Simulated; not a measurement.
Pa III, 89 electrons, occupied as [Hg] 5f2 6p(1/2: 2, 3/2: 3) 7s2 (not the ground configuration).

All-electron calculation, Dirac Kohn-Sham, PBEsol, spin-unpolarised, spherical densities, point nucleus; open shells fill j = l - 1/2 first. Program: a radial shooting solver on a logarithmic mesh with Libxc functionals.

Energy parts (eV):
| part | energy |
|---|---|
| total | -742704.53 |
| kinetic | 906049.27 |
| electron-nucleus | -1912224.95 |
| Hartree | 276034.59 |
| exchange-correlation | -12563.44 |

Orbitals (lengths in bohr, moments of r in powers of bohr):
orbital  occ.  eigenvalue (eV)       <r^4>
1s1/2       2        -112776.1   2.072e-07
2s1/2       2        -20988.71  0.00002830
2p1/2       2        -20228.64  0.00001626
2p3/2       4        -16602.90  0.00003018
3s1/2       2        -5290.611    0.001008
3p1/2       2        -4946.184   0.0008576
3p3/2       4        -4113.254    0.001346
3d3/2       4        -3567.176   0.0008550
3d5/2       6        -3397.256   0.0009735
4s1/2       2        -1350.832     0.02062
4p1/2       2        -1196.435     0.02109
4p3/2       4        -980.4259     0.03187
4d3/2       4        -734.3053     0.03374
4d5/2       6        -694.4799     0.03785
4f5/2       6        -371.2243     0.04150
4f7/2       8        -360.9579     0.04391
5s1/2       2        -311.4415      0.3812
5p1/2       2        -252.1334      0.4627
5p3/2       4        -201.7660      0.7068
5d3/2       4        -115.2420       1.234
5d5/2       6        -107.8222       1.401
6s1/2       2         -63.3050       8.878
6p1/2       2         -46.0300       14.02
6p3/2       3         -37.3500       22.70
5f5/2       2         -20.2367       13.31
5f7/2       0         -19.4628       14.72
7s1/2       2         -16.8516       233.6

The highest occupied level is 7s1/2 at -16.852 eV. The configuration is held as typed, so some empty levels lie below it. Summed over all electrons, <r^2> = 73.61 bohr^2, which gives a Langevin (diamagnetic) susceptibility term of -58.3 x 10^-6 cm^3/mol. The density falls to 0.001 e/bohr^3 at r = 4.77 bohr.

The calculation behind this needed 0.25 s on one thread (processor not recorded).
